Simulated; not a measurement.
A set of 12 reactions (atomization), with CCSD(T)/CBS values in kJ/mol:

```json
{"reaction": "`[SiH3]C[O][AlH][SiH3]` → Al• + C• + 9 H• + O• + 2 Si•", "ΔE": "4465.3"}
{"reaction": "`C[CH](C)[Ge][F]` → 3 C• + F• + Ge• + 7 H•", "ΔE": "4557.2"}
{"reaction": "`CC#CC#CC1CC1` → 8 C• + 8 H•", "ΔE": "7233.0"}
{"reaction": "`[CH3][GeH][OH]`• → C• + Ge• + 5 H• + O•", "ΔE": "2657.6"}
{"reaction": "`C[CH2][AlH][SH]` → Al• + 2 C• + 7 H• + S•", "ΔE": "3806.8"}
{"reaction": "`OC=C=C1CO1` → 4 C• + 4 H• + 2 O•", "ΔE": "4311.4"}
{"reaction": "`S=CCCS` → 3 C• + 6 H• + 2 S•", "ΔE": "4085.1"}
{"reaction": "`O=CO[SiH2][SiH2]O` → C• + 6 H• + 3 O• + 2 Si•", "ΔE": "4526.5"}
{"reaction": "`CC1[SiH2]S1` → 2 C• + 6 H• + S• + Si•", "ΔE": "3569.1"}
{"reaction": "`C[O][Ga]([OH])[SH]` → C• + Ga• + 5 H• + 2 O• + S•", "ΔE": "3519.1"}
{"reaction": "`O/[C]([AlH2])=C\\Cl` → Al• + 2 C• + Cl• + 4 H• + O•", "ΔE": "3148.1"}
{"reaction": "`NC[SiH](N)O` → C• + 8 H• + 2 N• + O• + Si•", "ΔE": "4738.0"}
```

Program: an electronic-structure code. Geometries: PBE0-D4/def2-TZVP. ΔE: electronic, gas phase. CCSD(T)/CBS is the MP2 limit (def2-TZVPP, def2-QZVPP) plus CCSD(T) − MP2 in def2-TZVPP, frozen cores. This one scheme is used for every species, atoms too. Functionals use def2-TZVPP. Open shells (•) are unrestricted, without spin–orbit coupling. Spin–orbit coupling would lower the free atoms: a little for Al, C, Cl, F, O, S, Si; clearly for Ga, Ge. Bonds to Ga, Ge are less sure, by a few kJ/mol each and by 10 to 20 or more in all where they break to atoms, as the def2 sets lack core-valence functions. Scalar relativity is left out up to krypton. One conformer a species, not always the lowest.

(1) Give the mean, mean absolute and largest difference (level minus CCSD(T)/CBS, kJ/mol) for: PBE-D4, r2SCAN-D4, PBE0-D4, PBE, r2SCAN, PBE0, HF/def2-TZVPP, MP2/def2-TZVPP, SCS-MP2/def2-TZVPP, CCSD/def2-TZVPP, CCSD(T)/def2-TZVPP, HF/def2-QZVPP, MP2/def2-QZVPP, CCSD/CBS(def2). (An estimate is asked.)

The largest T1 diagnostic in the set is 0.018, for Al• (customary mark 0.045).

CCSD(T)/CBS is a level of theory with its own doubt, and the functionals carry their triple-zeta basis error, so these figures describe this set and don't rank the functionals.

Results:

(1) Computed: 
```
             level     mean  mean absolute  largest
            PBE-D4     91.0           94.7    301.3
         r2SCAN-D4     14.7           22.0     78.5
           PBE0-D4      7.3           41.4    145.3
               PBE     67.6           76.5    270.9
            r2SCAN      8.8           21.1     70.4
              PBE0    -12.5           46.0    119.6
     HF/def2-TZVPP  -1185.3         1185.3  -1899.4
    MP2/def2-TZVPP    -36.4           46.9   -110.5
SCS-MP2/def2-TZVPP    -60.9           60.9    -82.0
   CCSD/def2-TZVPP   -180.2          180.2   -300.5
CCSD(T)/def2-TZVPP   -111.4          111.4   -168.3
     HF/def2-QZVPP  -1179.6         1179.6  -1893.9
    MP2/def2-QZVPP     29.5           39.2    134.5
    CCSD/CBS(def2)    -68.8           68.8   -132.2
```

Wall times of runs on species here (8 to 16 atoms): PBE-D4/def2-TZVPP single point (12 runs), 0.8 to 7 s each on 2 to 4 threads, plus one NVIDIA H100 GPU for 2 of the runs; PBE0-D4/def2-TZVPP single point (12 runs), 0.95 to 8.5 s each on 2 to 4 threads, plus one NVIDIA H100 GPU for 2 of the runs; r2SCAN-D4/def2-TZVPP single point (12 runs), 1.5 to 14 s each on 2 to 4 threads, plus one NVIDIA H100 GPU for 2 of the runs; PBE0-D4/def2-TZVP relaxation (12 runs), 6.5 s to 1.9 min each on 2 to 4 threads, plus one NVIDIA H100 GPU for 3 of the runs; CCSD(T)/def2-TZVPP single point (12 runs), 4.2 s to 18 min each on 2 to 4 threads, plus one NVIDIA H100 GPU for 3 of the runs; PBE0-D4/def2-TZVP vibrational analysis (5 runs), 25 s to 6.4 min each on 2 to 4 threads, plus one NVIDIA H100 GPU for one of the runs. They ran on various AMD EPYC, Arm Neoverse and Intel Xeon processors (where recorded). Some hosts and some GPUs were shared, so the times are rough. The program was a development build.
